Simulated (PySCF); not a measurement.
The group X on NC-X is varied. All species are isolated molecules in the gas phase. One relaxed conformer stands for each flexible species; it need not be the lowest. Strings in code marks are SMILES.

These are PBE-D3(BJ)/def2-TZVP // B3LYP-D3(BJ)/def2-TZVP (PySCF) values and carry that method's errors. Delta-SCF ions had no search for a lower state. 

| species | HOMO–LUMO gap (eV) | vertical ionisation energy (Delta-SCF) (eV) | S1 oscillator strength |
|---|---|---|---|
| X = hydroxy (`N#CO`) | 6.21 | 11.83 | 0.003 |
| X = dimethylamino (`CN(C)C#N`) | 5.68 | 9.09 | 0.001 |
| X = acetyl | 3.50 | 10.83 | 0.000 |
| X = silyl (`[SiH3]C#N`) | 6.92 | – | 0.000 |
| X = methylsulfinyl (`C[S@](=O)C#N`) | 4.23 | 10.03 | 0.002 |
| X = methylamino (`CNC#N`) | 5.58 | 9.71 | 0.002 |
| X = thioformyl (`N#CC=S`) | 1.60 | 9.87 | 0.000 |
| X = propynyl | 5.13 | 10.42 | 0.000 |
